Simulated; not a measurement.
Reactions of C$_{2}$H$_{4}$OS, SMILES `CSC=O`.

Gas-phase electronic energies from the program, PBE0-D4/def2-TZVP geometries. CCSD(T)/CBS is the MP2 limit (def2-TZVPP, def2-QZVPP) plus CCSD(T) − MP2 in def2-TZVPP, frozen cores. This one scheme is used for every species, atoms too. Functionals use def2-TZVPP. Open shells (•) are unrestricted, without spin–orbit coupling. Spin–orbit coupling would lower the free atoms: a little for C, O, S. Each species was taken in one conformer, which may not be the lowest.

```csv
reaction,ωB97X-V (kJ/mol),CCSD(T)/CBS(def2) (kJ/mol)
`CSC=O` → `CC(O)=S`,-10,-16
`CSC=O` → 2 C• + 4 H• + O• + S•,3110,3097
`CSC=O` + `CC(O)F` → `CC(O)(F)C=O` + CH₃SH,26,28
`CSC=O` → `SC1CO1`,122,130
`CSC=O` + `N=C[SiH3]` → `O=C/N=C\[SiH3]` + CH₃SH,12,16
`CSC=O` → `OCC=S`,76,65
```

Largest T1 diagnostic: 0.017, for `O=C/N=C\[SiH3]`.

Wall-clock times of runs on species here: PBE0-D4/def2-TZVP vibrational analysis (8 runs), 7.5 s to 3.9 min each. They ran on 2 to 4 threads of various Arm Neoverse and Intel Xeon processors (where recorded). Some shared hosts; development build.
